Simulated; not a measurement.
`[SiH3][CH2][GeH2][Cl]` + `F[SiH2]O[SiH2]F` → `F[SiH2]O[SiH2][SiH3]` + `F[CH2][GeH2][Cl]`  (redistribution)

Gas-phase electronic energies from the program, PBE0-D4/def2-TZVP geometries. CCSD(T)/CBS adds triple-zeta CCSD(T) − MP2 to the extrapolated MP2 energy (def2 sets, frozen cores). DFT in def2-TZVPP. For Ge outer-core shells are correlated without core-valence functions, which leaves a few kJ/mol of doubt a bond. Scalar relativity is left out up to krypton. Each species was taken in one conformer, which may not be the lowest.

`[SiH3][CH2][GeH2][Cl]`:

```xyz
11

Si    0.787    1.284    0.580
C    -0.634    0.060    0.540
Ge   -0.430   -1.381   -0.749
Cl    0.013   -0.497   -2.673
H     0.784    2.132   -0.637
H     0.665    2.160    1.777
H     2.080    0.552    0.661
H    -0.736   -0.408    1.525
H    -1.570    0.583    0.327
H     0.760   -2.289   -0.407
H    -1.719   -2.195   -0.943
```

`F[SiH2]O[SiH2]F`:

```xyz
9

F    -2.022    1.214    0.399
Si   -1.414   -0.235    0.661
O    -0.041   -0.399   -0.187
Si    1.401    0.119   -0.716
F     2.224    0.718    0.510
H    -1.134   -0.347    2.107
H    -2.387   -1.231    0.172
H     2.150   -1.039   -1.241
H     1.222    1.201   -1.705
```

`F[SiH2]O[SiH2][SiH3]`:

```xyz
12

F    -1.608   -1.834   -1.753
Si   -1.610   -0.268   -1.459
O    -1.340   -0.009    0.114
Si   -0.230   -0.001    1.332
Si    1.934    0.381    0.508
H    -2.947    0.254   -1.804
H    -0.523    0.325   -2.272
H    -0.284   -1.306    2.043
H    -0.618    1.071    2.285
H     2.016    1.704   -0.167
H     2.896    0.359    1.643
H     2.315   -0.676   -0.468
```

`F[CH2][GeH2][Cl]`:

Cartesian coordinates in Å:
```
F 0.683 1.017 1.546
C 0.845 -0.005 0.632
Ge -0.758 -0.186 -0.497
Cl -0.804 1.493 -1.846
H 1.718 0.212 0.010
H 1.024 -0.938 1.178
H -0.665 -1.455 -1.359
H -2.044 -0.138 0.335
```

(1) Is it downhill or uphill in electronic energy at CCSD(T)/CBS, and by how much? (Estimate.)

(2) What do these levels give: B2PLYP, HF/def2-TZVPP, SCS-MP2/def2-TZVPP, CCSD/def2-TZVPP, MP2/def2-QZVPP, MP2/CBS(def2)? (Estimate.)

Largest T1 diagnostic among the species: 0.012.

Answers

(1) Computed: Uphill: ΔE = +286.5 kJ/mol.

(2) Computed: B2PLYP 279.0, HF/def2-TZVPP 287.6, SCS-MP2/def2-TZVPP 294.6, CCSD/def2-TZVPP 283.5, MP2/def2-QZVPP 305.9, MP2/CBS(def2) 307.0 kJ/mol.

From PBE to PBE0 (25 % exact exchange), in def2-TZVPP and without D4, ΔE moves by +14.2 kJ/mol.

Wall-clock times of runs on species here (8 to 12 atoms): PBE0-D4/def2-TZVPP single point (4 runs), 2.2 to 4.2 s each; MP2/def2-QZVPP single point (4 runs), 17 to 30 s each; PBE0-D4/def2-TZVP relaxation (4 runs), 19 to 69 s each; CCSD(T)/def2-TZVPP single point (4 runs), 96 s to 3.8 min each; PBE0-D4/def2-TZVP vibrational analysis, 2.6 min. They ran on 4 threads of Arm Neoverse V1 or Intel Xeon Platinum 8559C (where recorded). Some hosts were shared with other jobs. The program was a development build.
